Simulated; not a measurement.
Consider the formal exchange of groups at the Sn–C bond: `C[CH](C)[Sn][OH]` + `NS` → `[OH][Sn][SH]` + `CC(C)N`.

Calculated with an electronic-structure code (gas phase, PBE0-D4/def2-TZVP geometries, no zero-point term in ΔE). CBS: MP2 limit from def2 TZ/QZ plus the TZ coupled-cluster correction, frozen cores. This one scheme is used for every species. Functionals use def2-TZVPP. Elements past krypton have def2 core potentials. For Sn outer-core shells are correlated without core-valence functions, which leaves a few kJ/mol of doubt a bond. Each species was taken in one conformer, which may not be the lowest.

```json
{"level": "LDA (SPW92)", "ΔE (eV)": "-1.97"}
{"level": "r2SCAN0-D4", "ΔE (eV)": "-2.02"}
{"level": "r2SCAN", "ΔE (eV)": "-2.01"}
{"level": "PBE0", "ΔE (eV)": "-1.98"}
{"level": "r2SCAN0", "ΔE (eV)": "-2.03"}
{"level": "BHLYP", "ΔE (eV)": "-2.05"}
{"level": "CCSD(T)/def2-SVP", "ΔE (eV)": "-2.06"}
{"level": "HF/def2-QZVPP", "ΔE (eV)": "-2.11"}
```

What does CCSD(T)/CBS give? (Estimate.)

Computed: -1.93 eV. The listed levels differ from it by -0.04, -0.09, -0.08, -0.05, -0.10, -0.12, -0.13, -0.18 eV.

What do rigid-rotor, harmonic-oscillator terms from PBE0-D4/def2-TZVP frequencies (298.15 K, 1 bar) make of the CCSD(T)/CBS value? (An estimate is asked.)

The calculation gave: ΔZPE = +0.05 eV, ΔH = -1.90 eV, ΔS = -10 J/(mol·K), ΔG = -1.87 eV. Modes under 50 cm⁻¹ make the entropy rough.

Largest T1 diagnostic among the species: 0.017.

From BLYP to BHLYP (50 % exact exchange), in def2-TZVPP and without D4, ΔE moves by −0.09 eV. Leaving LDA and LC-ωPBE aside and taking each functional with its dispersion term where it has one, the values, not all of them listed here, spread over 0.19 eV, from B97M-V to revPBE-D4. At CCSD(T), def2-SVP lies −0.13 eV from the extrapolated value and def2-TZVPP +0.03 eV.

CCSD(T)/CBS has its own doubt, a few kJ/mol and more with outer-core shells, so smaller differences from it don't rank the levels.

Wall-clock times of runs on species here (5 to 13 atoms): revPBE-D4/def2-TZVPP single point (4 runs), 0.55 to 1.9 s each; CCSD(T)/def2-SVP single point (4 runs), 0.45 to 10 s each; B97M-V/def2-TZVPP single point (4 runs), 1.9 to 7.5 s each; PBE0-D4/def2-TZVP vibrational analysis (4 runs), 9 s to 3 min each. They ran on 2 to 8 threads of various AMD EPYC and Arm Neoverse processors. The hosts were shared, so the times are rough. The program was a development build.
